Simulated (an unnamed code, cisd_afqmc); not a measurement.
Species: HOSe, charge 0, doublet. HOSe (SMILES [Se]O, hydrogen bound to oxygen).
B3LYP-D3(BJ)/def2-TZVP minimum from the unnamed code:
```xyz
3

Se     0.3197    -0.0282     0.2082
O     -1.2156     0.0268    -0.7149
H     -1.1463     0.7428    -1.3610
```
Charge 0, spin multiplicity 2.

Atomisation energy term by term, kcal/mol (programs: unnamed code, cisd_afqmc). Open shells are spin-unrestricted; no spin-orbit coupling. Correlated methods leave the cores frozen (noble-gas shells, and filled d and f shells in the p block). No relativity. The Monte Carlo rows (phaseless AFQMC, CISD trial, step 0.005/hartree) carry one-sigma bars that omit the constraint's bias. Outlying blocks are dropped, and bars are widened where a walk drifts. Over all cases where full CI ran beside it in this data, AFQMC minus full CI had a median of +0.1 mEh and passed +0.4 mEh in a tenth of the cases. CBS(X,Y): correlation extrapolated as X^-3, Hartree-Fock from the larger set (Q,5: extrapolated as (X+1)exp(-9√X)). A bracket is a step between two methods taken in the basis named. Where a partner has so few electrons that a lower coupled-cluster level is exact, that level stands in.

```tsv
term	basis	kcal/mol
Hartree-Fock	CBS(cc-pVQZ,cc-pV5Z)	92.65
CCSD correlation	CBS(cc-pVQZ,cc-pV5Z)	78.41
(T)	CBS(cc-pVQZ,cc-pV5Z)	6.80
CCSDT(Q) - CCSD(T)	cc-pVTZ	0.43
CCSDTQ - CCSDT(Q)	cc-pVDZ	-0.11
minus zero-point energy	B3LYP-D3(BJ)/def2-TZVP, harmonic	-7.93
sum: D0		170.3
```

The step beyond CCSD(T) by other levels: CCSDTQ in cc-pVDZ 0.67; AFQMC/CISD in cc-pVDZ 0.41 ± 0.31; CCSDT(Q) in cc-pVDZ 0.78 kcal/mol.
